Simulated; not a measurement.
Reactions of CH₆SSeSi, SMILES `CS[SiH2][SeH]`.

Program: an electronic-structure code. Geometries: PBE0-D4/def2-TZVP. ΔE: electronic, gas phase. CCSD(T)/CBS is the MP2 limit (def2-TZVPP, def2-QZVPP) plus CCSD(T) − MP2 in def2-TZVPP, frozen cores. This one scheme is used for every species, atoms too. Functionals use def2-TZVPP. Open shells (•) are unrestricted, without spin–orbit coupling. Spin–orbit coupling would lower the free atoms: a little for C, S, Si; clearly for Se. For Ge, Se outer-core shells are correlated without core-valence functions, so the limit isn't a true one: a few kJ/mol of doubt a bond, and 10 to 20 or more in all where bonds break to atoms. Scalar relativity is left out up to krypton. Each species was taken in one conformer, which may not be the lowest.

```tsv
reaction	ωB97X-V (eV)	HF/CBS(def2) (eV)	CCSD/CBS(def2) (eV)
`CS[SiH2][SeH]` + `CO[SiH](N)F` → `CN[SiH](F)OC` + `S[SiH2][SeH]`	0.28	0.24	0.31
`CS[SiH2][SeH]` → C• + 6 H• + S• + Se• + Si•	33.36	24.21	32.79
`CS[SiH2][SeH]` + `[CH3][GeH2][C](=O)O` → `O=C(O)[SiH2][SeH]` + `C[S][GeH2][CH3]`	0.12	0.04	0.12
`CS[SiH2][SeH]` + `C=NC` → `C/N=C/[SeH]` + `CS[SiH3]`	0.94	0.97	1.02
`CS[SiH2][SeH]` + `ClB[SiH]1C[SiH2]1` → `CS[SiH2]BCl` + `[SeH][SiH]1C[SiH2]1`	0.21	0.11	0.23
`CS[SiH2][SeH]` + `[OH][GeH2][CH2][SiH3]` → `[SiH3]C[SiH2][SeH]` + `C[S][GeH2][OH]`	-0.02	-0.04	0.01
`CS[SiH2][SeH]` + `[Cl][GeH]([Cl])[Cl]` → `[Cl][Ge]([Cl])([Cl])[SeH]` + `CS[SiH3]`	0.09	0.09	0.12
`CS[SiH2][SeH]` → `SC[SiH2][SeH]`	0.68	0.69	0.68
`CS[SiH2][SeH]` + `C[SiH](N)[SiH2]N` → `CS[SiH2][SiH2]N` + `C[SiH](N)[SeH]`	-0.17	-0.19	-0.18
`CS[SiH2][SeH]` + PH₃ → `P[SiH2][SeH]` + CH₃SH	0.41	0.40	0.41
```

Question: Give the CCSD(T)/CBS values in the same order. (Best estimate.)

Answer: the program gave: 0.32, 33.27, 0.13, 1.00, 0.26, 0.02, 0.11, 0.69, -0.18, 0.42 eV.

Largest T1 diagnostic: 0.015, for `ClB[SiH]1C[SiH2]1`.

Wall times of runs on species here (4 to 15 atoms): PBE0-D4/def2-TZVPP single point (25 runs), 0.35 to 7 s each on 2 to 4 threads, plus one NVIDIA H100 GPU for 3 of the runs; PBE0-D4/def2-TZVP vibrational analysis (12 runs), 7.5 s to 3.1 min each on 2 to 4 threads. They ran on various AMD EPYC, Arm Neoverse and Intel Xeon processors (where recorded). Some hosts and some GPUs were shared, so the times are rough. The program was a development build.
